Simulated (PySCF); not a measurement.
## 19F chemical shifts

All values are calculated (PySCF): shieldings: GIAO PBE0/pcSseg-1, geometry from GFN2-xTB. Rapidly exchanging positions averaged, no relativistic terms, a single conformation, no solvent.

Shieldings were converted by a linear fit to measured shifts: 19F: δ = 146.13 − 0.903σ +14.6 on sp3 carbon (rms 6.0 ppm, 223 shifts, 7.0 ppm with the 5 outliers that the fit left out vs CFCl3, solution or neat liquid). Occasional misses reach two or three times the rms, and more in compound classes unlike the fitted ones.

Problem. Give the 19F shifts of `FCO/C=C\C(F)F`, `N#C[C@@H](F)/C=N/[SiH3]`.

Solution. 
```json
{"compound": "[F:1][CH2:2][O:3]/[CH:4]=[CH:5]\\[CH:6]([F:7])[F:8]", "environment": "F7/8: fluorine of a CF2 group (×2)", "δ (ppm)": "-112.4"}
{"compound": "[F:1][CH2:2][O:3]/[CH:4]=[CH:5]\\[CH:6]([F:7])[F:8]", "environment": "F1: fluorine on an sp3 carbon", "δ (ppm)": "-143.8"}
{"compound": "N#C[C@@H](F)/C=N/[SiH3]", "environment": "fluorine on an sp3 carbon", "δ (ppm)": "-199.6"}
```

Problem. Match the shifts 17.8, -60.3, -107.6, -123.4, -172.9, -218.7 ppm to `N#C/C(CF)=N/[SiH3]`, `CN(C)[C@]12C=C(F)[C@]3(C#N)[C@H]1[C@@H]32`, `C[C@@H](CC(C)(C)C)C(=O)F`, `FC(F)(F)c1ccpcp1`, `CCc1cn2c(F)cccc2n1`, `CCO[C@H]1CC[C@@H](F)CC1`.

Solution. 17.8: C[C@@H](CC(C)(C)C)C(=O)F (fluorine bonded to C); -60.3: FC(F)(F)c1ccpcp1 (fluorine of a CF3 group); -107.6: CCc1cn2c(F)cccc2n1 (aryl fluorine); -123.4: CN(C)[C@]12C=C(F)[C@]3(C#N)[C@H]1[C@@H]32 (vinylic fluorine); -172.9: CCO[C@H]1CC[C@@H](F)CC1 (fluorine on an sp3 carbon); -218.7: N#C/C(CF)=N/[SiH3] (fluorine on an sp3 carbon).

Run times: 8 timed runs behind this (PBE0/pcSseg-1 NMR shielding; inputs of 12 to 25 atoms) needed 21 s to 3.5 min of wall time each (median 59 s), on one thread of various Arm Neoverse and Intel Xeon processors (where recorded). Some hosts were shared, so the times are rough.
